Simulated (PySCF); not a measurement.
Telling isomers of C5H7ClO2Si apart by NMR

[PySCF 2.14: σ from GIAO-PBE0/pcSseg-1; GFN2-xTB geometry; rapidly exchanging positions averaged; single conformer; gas phase; no relativistic terms]

Scale: ¹H (σref 31.72), ¹³C (σref 186.93) against TMS (reference shieldings calculated alike). Where no couplings were computed, multiplicities follow the n + 1 count of equivalent neighbours, and m marks all less simple cases (inequivalent or close neighbours, rings, F or P nearby). Shifts are as computed. Against solution values, carbons near 30 ppm lie about +3 ppm off and those near 130 ppm about +5 ppm. Of 1309 compounds with measured shifts, 239 miss one by over three times the rms of a fit or turn the order of signals round; such compounds aren't used in these exercises.

(1) Tabulate the signals of `COC(=O)C#CC[SiH2]Cl`, `O=C1CC=CO[C@@H]1[SiH2]Cl` and their relative energies.

(2) What is the quickest way to tell COC(=O)C#CC[SiH2]Cl from O=C1CC=CO[C@@H]1[SiH2]Cl?

Results:

(1) 
| SMILES | carbon types | δC | δH | E rel. (kcal/mol) |
| --- | --- | --- | --- | --- |
| COC(=O)C#CC[SiH2]Cl | 3×C 1×CH2 1×CH3 | 160.3, 92.2, 80.6, 52.5, 10.0 | 5.14 (t, 2H), 3.94 (s, 3H), 2.10 (t, 2H) | 14.5 |
| O=C1CC=CO[C@@H]1[SiH2]Cl | 1×C 3×CH 1×CH2 | 207.8, 149.8, 99.5, 83.6, 39.3 | 6.66 (d, 1H), 5.21 (m, 1H), 5.05 (m, 1H), 4.81 (m, 1H), 4.79 (m, 1H), 3.18 (m, 1H), 2.99 (m, 1H) | 0.0 |

Energies are electronic energies at PBE0/pcSseg-1 on these geometries, without zero-point or thermal terms, each for the one conformer computed, which needn't be the lowest.

(2) Both give the same number of carbon signals, but DEPT or the intensities differ. The first has an alkyne carbon (C) at 92.2 ppm, the second an alkene carbon bearing oxygen (CH) at 149.8 ppm. Their most deshielded carbons lie at 160.3 and 207.8 ppm. In the proton spectra the most deshielded non-exchanging signals are 5.14 (t, 2H) and 6.66 (d, 1H).

Of two timed runs behind this (PBE0/pcSseg-1 NMR shielding; inputs of 16 atoms), the shorter took 68 s of wall time and the longer 69 s, on one thread of Arm Neoverse N1. The hosts were shared, so the times are rough.
